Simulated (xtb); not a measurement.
xtb input:

```bash
xtb mol.xyz --gfnff --opt tight --chrg 1 --uhf 0
```
mol.xyz:
```
4

Re    -0.08926557     0.07242381     0.10920164
O     -0.77089259    -1.36511864    -0.44417865
O      0.16533556     1.01946009    -1.26035083
O      1.44242176    -0.33331471     0.68076407
```

Q: Which total energy does the run end on?

A: 1.09620 Eh (GFN-FF).
